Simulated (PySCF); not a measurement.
A mixed set of molecules.

All values: B3LYP/def2-SVPD (PySCF) at GFN2-xTB geometries, gas phase, one conformer each. Core orbitals are frozen in the response; Δα² is half the sum of the squared differences of the principal polarisabilities.

Question: Rank by dipole moment, highest first.
A. ethynyl isothiocyanate, `C#CN=C=S`
B. `Cc1cc(C#N)nnn1`
C. `[CH3:1][C:2](=[O:3])[c:4]1[cH:5][n:6]([SiH3:7])[n:8][n:9]1` with C1–C2–C4–C5 175°
D. `[CH3:1][S:2][CH2:3][PH:4][CH:5]1[CH2:6][CH2:7]1` with C1–S2–C3–P4 64°, S2–C3–P4–C5 73°, C3–P4–C5–C6 -164°
E. `C#Cc1cc(Cl)ccp1`

Answer: B (5.51 D), C (3.80 D), A (1.18 D), D (0.69 D), E (0.37 D).

Question: Rank by HOMO energy, highest first.
A. `Cc1cc(C#N)nnn1`
B. `c1(cc(C#C)pcc1)Cl`
C. `C=CP(C)CSC`
D. `C#CN=C=S`

Answer: C (-5.99 eV), B (-6.82 eV), D (-7.14 eV), A (-7.30 eV).

Question: Rank by polarisability anisotropy Δα, highest first.
A. `[CH3:1][S:2][CH2:3][PH:4][CH:5]1[CH2:6][CH2:7]1` with C1–S2–C3–P4 64°, S2–C3–P4–C5 73°, C3–P4–C5–C6 -164°
B. `C#Cc1cc(Cl)ccp1`
C. `Cc1cc(C#N)nnn1`
D. `[CH2:1]=[CH:2][P:3]([CH3:4])[CH2:5][S:6][CH3:7]` with C1–C2–P3–C4 151°, C2–P3–C5–S6 -167°, P3–C5–S6–C7 -64°
E. ethynyl isothiocyanate, `N(C#C)=C=S`

Answer: E (15.69 Å³), B (13.74 Å³), C (8.67 Å³), D (6.46 Å³), A (3.58 Å³).

All values together:

```tsv
SMILES	formula	μ (D)	HOMO (eV)	LUMO (eV)	α (Å³)	Δα (Å³)	electrons	α per electron (Å³)
CC(=O)c1cn([SiH3])nn1	C4H7N3OSi	3.80	-7.23	-1.74	14.39	8.61	74	0.194
CSCPC1CC1	C5H11PS	0.69	-5.98	0.16	15.59	3.58	72	0.217
C=CP(C)CSC	C5H11PS	1.14	-5.99	-0.66	16.63	6.46	72	0.231
C#CN=C=S	C3HNS	1.18	-7.14	-1.74	11.18	15.69	42	0.266
C#Cc1cc(Cl)ccp1	C7H4ClP	0.37	-6.82	-2.28	18.55	13.74	78	0.238
Cc1cc(C#N)nnn1	C5H4N4	5.51	-7.30	-3.15	12.23	8.67	62	0.197
```

Conformers: `[CH3:1][C:2](=[O:3])[c:4]1[cH:5][n:6]([SiH3:7])[n:8][n:9]1` with C1–C2–C4–C5 175°; `[CH3:1][S:2][CH2:3][PH:4][CH:5]1[CH2:6][CH2:7]1` with C1–S2–C3–P4 64°, S2–C3–P4–C5 73°, C3–P4–C5–C6 -164°; `[CH2:1]=[CH:2][P:3]([CH3:4])[CH2:5][S:6][CH3:7]` with C1–C2–P3–C4 151°, C2–P3–C5–S6 -167°, P3–C5–S6–C7 -64°.

Q: How closely does the mean polarisability follow the number of electrons in this set?

A: The correlation coefficient is 0.85; α per electron runs from 0.194 to 0.266 Å³.

Timing: 6 timed runs behind this (TDDFT B3LYP/def2-SVPD; inputs of 6 to 18 atoms) took 7.2 s to 2.7 min of wall time each (median 62 s), on one thread of Arm Neoverse V1 (where recorded). Some hosts were shared with other jobs, which can slow a run.
